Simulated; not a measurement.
Computed with an electronic-structure code on PBE0-D4/def2-TZVP structures; ΔE is electronic, products minus reactants. CCSD(T)/CBS is the MP2 limit (def2-TZVPP, def2-QZVPP) plus CCSD(T) − MP2 in def2-TZVPP, frozen cores. This one scheme is used for every species. Functionals use def2-TZVPP. One conformer a species, not always the lowest.

`C=C[SiH](Cl)N[SiH2]Cl` → `C=CN[SiH2]Cl` + `[SiH]Cl`  (silylene formation by 1,1-elimination)

| species | ωB97X-V energy (Eh) |
| --- | --- |
| `C=C[SiH](Cl)N[SiH2]Cl` | -1634.54969 |
| `C=CN[SiH2]Cl` | -884.24462 |
| `[SiH]Cl` | -750.18405 |

(1) Work out ΔE.

Largest T1 diagnostic among the species: 0.013.

## Answers

(1) ΔE = (-884.24462) + (-750.18405) − (-1634.54969) = 0.12102 Eh = +75.9 kcal/mol. CCSD(T)/CBS gives +75.7 kcal/mol.

The D4 term adds +6.1 kcal/mol with B3LYP and +3.5 kcal/mol with PBE0; it sums over pairs of atoms, weighted by their polarisabilities, and B3LYP, whose exchange is more repulsive, gets the larger term. In def2-TZVPP, CCSD(T) changes the Hartree–Fock value by +2.8 kcal/mol (the triples alone add +0.6 kcal/mol) and MP2 changes it by +8.1 kcal/mol. From PBE to PBE0 (25 % exact exchange), in def2-TZVPP and without D4, ΔE moves by +5.1 kcal/mol.

B3LYP here is the variant with VWN-RPA as its local correlation; programs differ in this.

Wall-clock times of runs on species here (3 to 14 atoms): PBE0-D4/def2-TZVPP single point (3 runs), 0.91 to 4.5 s each on 2 to 4 threads, plus one NVIDIA H100 GPU for one of the runs; PBE0-D4/def2-TZVP vibrational analysis (2 runs), 11 to 85 s each on 2 to 4 threads. The processor was AMD EPYC 7R13 (where recorded). Some hosts and some GPUs were shared, so the times are rough. The program was a development build.
